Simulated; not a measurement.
System: C$_{4}$H$_{6}$B (charge -1, singlet). It need not be the lowest isomer of its formula. Whether it binds its extra electron was not tested at this geometry. 
Geometry from a B3LYP-D3(BJ)/def2-TZVP optimisation:
```xyz
11

C      2.2254    -0.3153     0.4994
C      1.0591    -0.0714     0.2538
B     -0.4440     0.1785    -0.0759
C     -1.0283     1.4997     0.0475
C     -1.2668    -1.1277    -0.5529
H      3.2466    -0.5039     0.7196
H     -0.4734     2.3800     0.3690
H     -2.0767     1.7049    -0.1762
H     -1.2608    -1.9206     0.2072
H     -0.8385    -1.5783    -1.4585
H     -2.3136    -0.8857    -0.7686
```
Charge -1, spin multiplicity 1.

Basis-set convergence of Hartree-Fock and MP2 correlation energies (hartree) with the program. Cores are frozen in the correlated levels unless marked. No spin-orbit coupling. Non-relativistic.

| basis | functions | E(HF) | E(corr, MP2) |
|---|---|---|---|
| aug-cc-pVDZ | 169 | -179.60761 | -0.66095 |
| aug-cc-pVTZ | 368 | -179.65178 | -0.78439 |
| aug-cc-pVQZ | 676 | -179.66192 | -0.82544 |

Extrapolating the two largest sets (X = 3 and 4) as X^-3: E(corr) = (64·(-0.82544) - 27·(-0.78439))/37 = -0.8554 Eh, an estimate of the basis-set limit. The largest set recovers 96.5 % of it, the smallest 77.3 %.
